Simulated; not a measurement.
Results of a calculation; reference values are marked as such.
In, configuration [Kr] 4d10 5s2 5p1. Code: a radial shooting solver on a logarithmic mesh with Libxc functionals. Model: Dirac Kohn-Sham, AM05, spin-unpolarised, spherical densities, finite nucleus; open shells fill j = l - 1/2 first; Fermi nuclear charge, rms radius 4.6156 fm.

X-ray form factor f0, the Fourier transform of the density (f0(0) = 49):

sin(theta)/lambda (1/angstrom),f0 (electrons)
0.05,47.999
0.1,45.579
0.15,42.630
0.2,39.623
0.25,36.727
0.3,34.009
0.4,29.237
0.5,25.451
0.6,22.584
0.8,18.736
1,16.028
1.25,13.080
1.5,10.513
2,7.121

Run time: the calculation behind this took 0.12 s (wall time) on one thread (processor not recorded).
